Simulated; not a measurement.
Task: All-electron atom: Ac+ in [Rn] 7s2. All-electron calculation, scalar-relativistic Kohn-Sham, LB94 model potential, spin-unpolarised, spherical densities, finite nucleus; Fermi nuclear charge, rms radius 5.6697 fm. Program: a radial shooting solver on a logarithmic mesh with Libxc functionals. Some entries of the table are withheld. Estimate them.

| orbital | occ. | eigenvalue (Ry) | <1/r> (bohr^-1) |
|---|---|---|---|
| 1s | 2 | -7888.772 | 115.8 |
| 2s | 2 | -1458.703 | 27.28 |
| 2p | 6 | -1226.226 | 23.20 |
| 3s | 2 | -365.0258 | 10.08 |
| 3p | 6 | -299.8969 | 8.921 |
| 3d | 10 | -240.2256 | 8.313 |
| 4s | 2 | -91.43083 | 4.371 |
| 4p | 6 | (1) | 3.876 |
| 4d | 10 | -47.73799 | 3.505 |
| 4f | 14 | -23.54807 | 3.162 |
| 5s | 2 | (2) | 1.957 |
| 5p | 6 | -13.93325 | 1.687 |
| 5d | 10 | -6.92223 | 1.379 |
| 6s | 2 | (3) | 0.8365 |
| 6p | 6 | -2.34912 | (4) |
| 7s | 2 | (5) | 0.3372 |
| 6d | 0 | -0.90170 | 0.4329 |
| 7p | 0 | (6) | 0.2548 |

Result: 
(1) 4p eigenvalue (Ry): -70.20635
(2) 5s eigenvalue (Ry): -20.40947
(3) 6s eigenvalue (Ry): -3.91879
(4) 6p <1/r> (bohr^-1): 0.6697
(5) 7s eigenvalue (Ry): -0.94448
(6) 7p eigenvalue (Ry): -0.63795

Cost: the calculation behind this took 7.4 s of wall time on one thread (processor not recorded).
